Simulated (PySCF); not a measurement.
HS2, charge -1, singlet, at a GFN2-xTB geometry (a state made from the parent by changing its charge) (in this run its highest filled SCF level lies above zero, so its values depend strongly on the basis, on diffuse functions most of all); M06/cc-pVTZ (PySCF).

Starting point, a job that works:

The PySCF input:
```python
from pyscf import gto, scf, dft

mol = gto.Mole()
mol.atom = '''
    S     0.948766   -0.464055   -0.020366
    S    -0.842986    0.498437    0.018662
    H    -1.692474   -0.550123    0.027260
'''
mol.basis = 'cc-pvtz'
mol.charge = -1
mol.spin = 0
mol.verbose = 5
mol.build()

mf = dft.RKS(mol)
mf.xc = 'm06'
mf.kernel()
```

It converges to -797.01981 Eh.

Edit:
```diff
 mf = dft.RKS(mol)
-mf.xc = 'm06'
+mf0 = mf
+mf = mf0.density_fit(auxbasis='def2-universal-jkfit')
+mf0.xc = 'm06'
 mf.kernel()
```

Task: What happens when this is run?

Result: xc was set on the first object after density_fit() had made a second one. The run ends without an error, but with the wrong result: -794.32143 Eh against -797.01981 Eh for the correct input (2.70 Eh). Signs: functional in use LDA,VWN in place of m06.

Edit:
```diff
 mol.atom = '''
-    S     0.948766   -0.464055   -0.020366
-    S    -0.842986    0.498437    0.018662
-    H    -1.692474   -0.550123    0.027260
+S     0.94876560   -0.46405471   -0.02036612
+S    -0.84298599    0.49843737    0.01866237
 '''
```

Task: Predict the outcome of the edited job.

Result: The line of atom 3 (H) was lost. The program stops before any SCF cycle: `RuntimeError: Electron number 33 and spin 0 are not consistent`.

Edit:
```diff
 mol.charge = -1
-mol.spin = 0
+mol.spin = 1
 mol.build()
```

Task: Predict the outcome of the edited job.

Result: spin was given the multiplicity 2S+1, but PySCF reads 2S. The program stops before any SCF cycle: `RuntimeError: Electron number 34 and spin 1 are not consistent`.

Edit:
```diff
 mf.xc = 'm06'
+mf.max_cycles = 200
+mf.conv_tol = 1e-2
 mf.kernel()
```

Task: Predict the outcome of the edited job.

Result: mf.max_cycles is no attribute (max_cycle is), and conv_tol is loose. The run ends without an error, but with the wrong result: -797.01928 Eh against -797.01981 Eh for the correct input (0.332 kcal/mol).
